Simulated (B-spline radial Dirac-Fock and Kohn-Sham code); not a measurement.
## L1 emission of Pa⁴⁺

System: Pa⁴⁺, [Rn] 5f1.

Input of the calculation (task.json; shells as n, l, electrons):

```json
{"items": [{
  "Z": 91,
  "q": 4,
  "cfg": [[1, 0, 2], [2, 0, 2], [2, 1, 6], [3, 0, 2], [3, 1, 6], [3, 2, 10], [4, 0, 2], [4, 1, 6], [4, 2, 10], [4, 3, 14], [5, 0, 2], [5, 1, 6], [5, 2, 10], [5, 3, 1], [6, 0, 2], [6, 1, 6]],
  "A": 231,
  "rrms": 5.6995,
  "do": ["binding", "quiet", "decay"],
  "holes": ["K", "L1", "L2", "L3", "M1", "M2", "M3", "M4", "M5", "N1", "N2", "N3", "N4", "N5", "N6", "N7"]
}]}
```

Command: `python xray_run.py task.json out`

Calculated with a B-spline atomic structure program, using independent-particle radiative and Coulomb Auger rates from relativistic LDA hole-state orbitals, with Dirac-Fock energies.

| line | multipole | energy (eV) | width (meV) | share (%) |
| --- | --- | --- | --- | --- |
| L1-L2 | E1 | 801.1 | 0.287 | 0.0124 |
| L1-L3 | E1 | 4383.6 | 120 | 5.17 |
| Lβ4 | E1 | 16102.8 | 806 | 34.7 |
| Lβ3 | E1 | 16933.2 | 724 | 31.1 |
| L1-M4 | E2 | 17503.5 | 36.5 | 1.57 |
| L1-M5 | E2 | 17670.6 | 54.4 | 2.34 |
| Lγ2 | E1 | 19884.8 | 216 | 9.30 |
| Lγ3 | E1 | 20101.9 | 221 | 9.50 |
| L1-N4 | E2 | 20362.4 | 6.01 | 0.258 |
| L1-N5 | E2 | 20402.4 | 9.64 | 0.415 |
| L1-O2 | E1 | 20866.5 | 52.3 | 2.25 |
| Lγ4 | E1 | 20916.7 | 54.4 | 2.34 |
| L1-O4 | E2 | 21015.0 | 1.09 | 0.0468 |
| L1-O5 | E2 | 21022.5 | 1.77 | 0.0760 |
| L1-P2 | E1 | 21091.5 | 10.4 | 0.447 |
| L1-P3 | E1 | 21101.0 | 10.7 | 0.460 |

The listed lines hold 100.0 % of the radiative rate. The radiative width is 2.33 eV in the length form and 2.34 eV in the velocity form; the two differ because the transition energies are not eigenvalue differences of the potential that gave the orbitals.
